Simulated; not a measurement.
Values are calculated unless marked as measured or tabulated.
How relativity changes the ionisation of the francium ion Fr2+ ([Hg] 6p5) to Fr3+ ([Hg] 6p4). Spin-unpolarised spherical Kohn-Sham, PBE, point nucleus unless stated (finite: rms radius 5.6951 fm), a radial shooting solver on a logarithmic mesh with Libxc functionals. A level marked "c x" has the speed of light scaled by that factor and shares open shells by 2j + 1; other Dirac levels either fill j = l - 1/2 first or share by 2j + 1.

level                               E(Fr2+) (hartree)  E(Fr3+) (hartree)  IE (eV)   HOMO  <r> HOMO (bohr)
non-rel.                                  -22478.7442        -22477.5930   31.325     6p            2.206
scalar-rel.                               -24257.6419        -24256.4749   31.755     6p            2.148
scalar-rel., finite nucleus               -24247.4422        -24246.2750   31.759     6p            2.148
Dirac, 2j+1 shares                        -24327.7831        -24326.6037   32.094  6p3/2            2.220
Dirac, low j first                        -24327.8449        -24326.7382   30.115  6p3/2            2.224
Dirac, 2j+1 shares, finite nucleus        -24317.4200        -24316.2404   32.098  6p3/2            2.220
Dirac, c x 1.25                           -23559.8310        -23558.6645   31.742  6p3/2            2.212
Dirac, c x 1.5                            -23197.4320        -23196.2710   31.593  6p3/2            2.209
Dirac, c x 10                             -22493.5729        -22492.4216   31.330  6p3/2            2.206

NIST Atomic Spectra Database: 34 eV (semi-empirical). The relativistic part of the total energy of Fr2+ is -1839 hartree (Dirac, 2j+1 shares, finite nucleus), 8.2 % of the non-relativistic value. Spin polarisation and multiplet splitting of open shells are left out at every level.

Beside tabulated values, note that relativity, absent from the non-relativistic runs, is large for the heavy elements, and spin-unpolarised runs miss the spin-polarisation part of the exchange energy of open shells, and scalar-relativistic runs lack spin-orbit coupling.

Run times: 18 timed runs behind this took 0.17 to 0.26 s of wall time each (median 0.25 s), on one thread (processor not recorded).
